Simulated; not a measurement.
Reaction (ligand exchange at the Si–C bond): `FC1([SiH3])COC1` + `C=C[SiH2]O` → `C=C[SiH2]O[SiH3]` + `FC1COC1`

Isolated molecules relaxed with PBE0-D4/def2-TZVP; ΔE leaves out vibrations. CBS: MP2 limit from def2 TZ/QZ plus the TZ coupled-cluster correction, frozen cores. Each species was taken in one conformer, which may not be the lowest.

```csv
species,CCSD(T)/CBS(def2) energy (Eh)
`FC1([SiH3])COC1`,-582.34715
`C=C[SiH2]O`,-443.99110
`C=C[SiH2]O[SiH3]`,-734.31143
`FC1COC1`,-292.07462
```

**Question.** Work out ΔE.

**Answer.** ΔE = (-734.31143) + (-292.07462) − (-582.34715) − (-443.99110) = -0.04780 Eh = -125.5 kJ/mol.

Largest T1 diagnostic among the species: 0.012.

From PBE to PBE0 (25 % exact exchange), in def2-TZVPP and without D4, ΔE moves by −9.0 kJ/mol. In def2-TZVPP, CCSD(T) changes the Hartree–Fock value by +28.7 kJ/mol (the triples alone add +4.6 kJ/mol) and MP2 changes it by +27.0 kJ/mol.

Wall times of runs on species here: PBE0-D4/def2-TZVP vibrational analysis (2 runs), 3.6 to 4 min each. They ran on 2 to 4 threads (processor not recorded). Development build of the program.
